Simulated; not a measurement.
Reactions of BClH₂Se (`ClB[SeH]`).

Gas-phase electronic energies from the program, PBE0-D4/def2-TZVP geometries. CCSD(T)/CBS adds triple-zeta CCSD(T) − MP2 to the extrapolated MP2 energy (def2 sets, frozen cores). This one scheme is used for every species. Functionals use def2-TZVPP. For Se outer-core shells are correlated without core-valence functions, which leaves a few kJ/mol of doubt a bond. Scalar relativity is left out up to krypton. Each species was taken in one conformer, which may not be the lowest.

```csv
reaction,CCSD(T)/CBS(def2) (kJ/mol)
`ClB[SeH]` + `C=CN=C` → `C=C/N=C\[SeH]` + `BCl`,?
`ClB[SeH]` + `F[SiH](F)F` → `F[Si](F)(F)BCl` + H₂Se,108
`ClB[SeH]` + `FB[SiH3]` → `FB([SiH3])[SeH]` + `BCl`,?
`ClB[SeH]` + `BC` → `BCBCl` + H₂Se,55
`ClB[SeH]` + `[AlH2][CH2]Cl` → `Cl[CH2][AlH][SeH]` + `BCl`,-59
`ClB[SeH]` + `[SiH3]CS` → `SC[SiH2][SeH]` + `BCl`,17
`ClB[SeH]` + `[SiH3]Cl` → `Cl[SiH2][SeH]` + `BCl`,19
`ClB[SeH]` + CH₃OH → `OCBCl` + H₂Se,70
`ClB[SeH]` + `OPO` → `OP(O)[SeH]` + `BCl`,?
`ClB[SeH]` + `BB` → `BBB[SeH]` + HCl,71
```

Task: Fill in the missing values. (Best estimate.)

Result: Computed: `ClB[SeH]` + `C=CN=C` → `C=C/N=C\[SeH]` + `BCl`: +105.1 kJ/mol; `ClB[SeH]` + `FB[SiH3]` → `FB([SiH3])[SeH]` + `BCl`: -3.8 kJ/mol; `ClB[SeH]` + `OPO` → `OP(O)[SeH]` + `BCl`: +51.4 kJ/mol.

Largest T1 diagnostic: 0.014, for `FB[SiH3]`.

Wall-clock times of runs on species here (2 to 10 atoms): PBE0-D4/def2-TZVPP single point (24 runs), 0.2 to 4.3 s each; PBE0-D4/def2-TZVP vibrational analysis (21 runs), 1.5 s to 3.1 min each. They ran on 2 to 4 threads of various AMD EPYC, Arm Neoverse and Intel Xeon processors (where recorded). Some hosts were shared, and the program was a development build.
